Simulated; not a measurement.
Sg31+, configuration [Xe] 4f14 5d(3/2: 4, 5/2: 3) (the NIST ground configuration). Method: Dirac Kohn-Sham, relativistic LDA (MacDonald-Vosko exchange, VWN5 correlation), spin-unpolarised, spherical densities, finite nucleus; Fermi nuclear charge, rms radius 5.97 fm (estimated from 0.836 A^(1/3) + 0.57 fm); computed with a radial shooting solver on a logarithmic mesh with Libxc functionals.

Normalised radial functions P(r) = r R(r) (large component), r in bohr:

```
   r/bohr * 4f7/2, o 5d3/2, + 5d5/2 (the largest magnitude, 1.97, reaches the edge; | marks zero, & curves that meet)
 0.001759                             &
  0.00229                             &
 0.002982                             &
 0.003883                             &
 0.005056                             &
 0.006584                             &
 0.008505                             &
  0.01107                             &o
  0.01442                             *&
  0.01878                             *+o
  0.02445                             * +o
  0.03184                             |*  +o
  0.04146                             |*    +o
  0.05355                             |  *    +o
  0.06973                             |    *   +o
   0.0908                             |       & *
   0.1182                             | o+            *
    0.154                      o +    |                     *
   0.2005                o+           |                          *
    0.261                  +o         |                          *
   0.3372                            +|o                    *
   0.4391                             |            *+ o
   0.5717                             |     *              +o
   0.7444                             | *             o+
   0.9694                             *      o+
    1.262                             * &
    1.644                             &
```

4f7/2: eigenvalue -1624.4 eV, 0 radial nodes, <r> = 0.274 bohr, 90 % of the charge inside 0.417 bohr. 5d3/2: eigenvalue -1006.6 eV, 2 radial nodes at r = 0.125, 0.329 bohr, <r> = 0.580 bohr, 90 % of the charge inside 0.823 bohr. 5d5/2: eigenvalue -978.98 eV, 2 radial nodes at r = 0.131, 0.341 bohr, <r> = 0.597 bohr, 90 % of the charge inside 0.845 bohr.

Cost: the run behind this took 0.2 s (wall time) on one thread (processor not recorded).
